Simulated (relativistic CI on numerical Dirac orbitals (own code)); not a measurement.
## Ts¹¹⁴⁺: computed level list

Computed by Dirac-Coulomb-Breit CI, KLI orbitals optimised for each configuration, model QED, unscaled Slater integrals (own radial code, finite nucleus).

Configurations in the expansion (outside the closed core 1s2): 2s, 2p, 3s, 3p, 3d, 4s, 4p, 4d, 4f, 5s, 5p, 5d, 5f, 5g. Levels of other configurations are missing.

The lowest level is 2s 2S_1/2, with 100 % of that term; Hund's rules for 2s give 2S with J = 1/2, in agreement.

```csv
No.,Configuration,Term,J,E (eV),%,jj configuration (%)
1,2s,2S,1/2,0.0,100,2s (100)
2,2p,2P°,1/2,174.9,100,2p1/2 (100)
3,2p,2P°,3/2,15273.0,100,2p3/2 (100)
4,3s,2S,1/2,36599.8,100,3s (100)
5,3p,2P°,1/2,36621.2,100,3p1/2 (100)
6,3p,2P°,3/2,41130.1,100,3p3/2 (100)
7,3d,2D,3/2,41130.5,100,3d3/2 (100)
8,3d,2D,5/2,42023.1,100,3d5/2 (100)
9,4s,2S,1/2,48632.2,100,4s (100)
10,4p,2P°,1/2,48637.8,100,4p1/2 (100)
11,4p,2P°,3/2,50491.7,100,4p3/2 (100)
12,4d,2D,3/2,50492.4,100,4d3/2 (100)
13,4f,2F°,5/2,50873.8,100,4f5/2 (100)
14,4d,2D,5/2,50874.8,100,4d5/2 (100)
15,4f,2F°,7/2,51049.0,100,4f7/2 (100)
16,5s,2S,1/2,53905.0,100,5s (100)
17,5p,2P°,1/2,53907.2,100,5p1/2 (100)
18,5p,2P°,3/2,54833.6,100,5p3/2 (100)
19,5d,2D,3/2,54834.2,100,5d3/2 (100)
20,5f,2F°,5/2,55029.7,100,5f5/2 (100)
21,5d,2D,5/2,55030.3,100,5d5/2 (100)
22,5g,2G,7/2,55120.0,100,5g7/2 (100)
23,5f,2F°,7/2,55120.2,100,5f7/2 (100)
24,5g,2G,9/2,55172.5,100,5g9/2 (100)
```

Energies count from the lowest computed level; ° marks odd parity. Filled j subshells are mostly left out of the jj labels.

The mean weight of the leading LS term, summed over parents, in these 24 levels is 100 %, and that of the leading jj configuration (from the same eigenvectors) 100 %.

At this charge energies of transitions that change n are usually good to better than 1 %, and those within a shell (Δn = 0) to a few per cent.

The run behind this took 1.5 s of wall time on one thread (processor not recorded).
